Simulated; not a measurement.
Reactions of C$_{3}$H$_{5}$AlO$_{2}$ (`C#CO[CH2][AlH][OH]`).

Gas-phase electronic energies from the program, PBE0-D4/def2-TZVP geometries. CCSD(T)/CBS is the MP2 limit (def2-TZVPP, def2-QZVPP) plus CCSD(T) − MP2 in def2-TZVPP, frozen cores. This one scheme is used for every species, atoms too. No spin–orbit coupling; open shells (•) take unrestricted orbitals. Spin–orbit coupling would lower the free atoms: a little for Al, C, O. Elements past krypton have def2 core potentials. Bonds to Br, I, Se are less sure, by a few kJ/mol each and by 10 to 20 or more in all where they break to atoms, as the def2 sets lack core-valence functions. Scalar relativity is left out up to krypton. One conformer a species, not always the lowest. Close contacts that the SMILES don't draw, and that count in the energies: Br···Al 2.72 Å in `[OH][AlH][CH2]Br`.

| reaction | CCSD(T)/CBS(def2) (kJ/mol) |
| --- | --- |
| `C#CO[CH2][AlH][OH]` + `N[SiH3]` → `[OH][AlH][NH][SiH3]` + `C#COC` | -94 |
| `C#CO[CH2][AlH][OH]` + HBr → `[OH][AlH][CH2]Br` + `C#CO` | ? |
| `C#CO[CH2][AlH][OH]` + CH₃OH → `CO[CH2][AlH][OH]` + `C#CO` | 33 |
| `C#CO[CH2][AlH][OH]` + CH₄ → `C#CO[CH2][AlH][CH3]` + H₂O | ? |
| `C#CO[CH2][AlH][OH]` + `[AlH3]` → `[OH][AlH][AlH2]` + `C#COC` | ? |
| `C#CO[CH2][AlH][OH]` → Al• + 3 C• + 5 H• + 2 O• | 4348 |
| `C#CO[CH2][AlH][OH]` + H₂O → `[OH][AlH][OH]` + `C#COC` | -127 |
| `C#CO[CH2][AlH][OH]` + HI → `[OH][AlH][I]` + `C#COC` | -151 |
| `C#CO[CH2][AlH][OH]` + `C[SeH]` → `C[Se][AlH][OH]` + `C#COC` | -109 |
| `C#CO[CH2][AlH][OH]` + H–F → `C#COCF` + `[OH][AlH2]` | 87 |

(1) Fill in the missing values. (Best estimate.)

Largest T1 diagnostic: 0.018, for Al•.

Answers

(1) Computed: `C#CO[CH2][AlH][OH]` + HBr → `[OH][AlH][CH2]Br` + `C#CO`: -22.7 kJ/mol; `C#CO[CH2][AlH][OH]` + CH₄ → `C#CO[CH2][AlH][CH3]` + H₂O: +140.1 kJ/mol; `C#CO[CH2][AlH][OH]` + `[AlH3]` → `[OH][AlH][AlH2]` + `C#COC`: +7.2 kJ/mol.

Wall times of runs on species here (2 to 13 atoms): PBE0-D4/def2-TZVPP single point (22 runs), 0.15 to 4.7 s each on 2 to 4 threads; CCSD(T)/def2-TZVPP single point (22 runs), 0.25 s to 17 min each on 2 to 4 threads; CCSD(T)/def2-QZVPP single point (12 runs), 0.75 to 87 s each on 2 to 4 threads, plus one NVIDIA H100 GPU for one of the runs; PBE0-D4/def2-TZVP vibrational analysis (18 runs), 0.8 s to 2.5 min each on 2 to 4 threads. They ran on various AMD EPYC, Arm Neoverse and Intel Xeon processors (where recorded). Some hosts and some GPUs were shared, and the program was a development build.
